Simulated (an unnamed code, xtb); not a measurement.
One start relaxed at several levels (xtb for GFN2-xTB, else the unnamed code in def2-TZVP; the unnamed code runs restricted): TiF4, start shape: trigonal monopyramidal.

```xyz
5

Ti    -0.1317    -0.2792    -0.2939
F      0.5268     1.1167     1.1755
F     -0.2442     1.2885    -1.7329
F     -1.8279    -0.7451     0.9090
F      1.6770    -1.3810    -0.0577
```
Charge 0, spin multiplicity 1.

Bonds are judged by distance (1.2 times the sum of covalent radii, 1.32 for bridging hydrogen, 1.5 where pieces are held stiffly; atoms across a flat four-ring of two O, N, S or halogen bridges, and doubly bridged s-block atoms, are not joined).

| level | first stationary point | lowering from it (kcal/mol) | final structure | point group | F–Ti bonds (Å) | lowest mode (cm⁻¹) | rough cost (core-s, shared machine) |
|---|---|---|---|---|---|---|---|
| GFN2-xTB | minimum | 0.0 | same bonds, tetrahedral | Td | 1.692 | 195 | - |
| PBE | minimum | 0.0 | same bonds, tetrahedral | Td | 1.760 | 186 | 70 |
| PBE0 | minimum | 0.0 | same bonds, tetrahedral | Td | 1.740 | 192 | 100 |
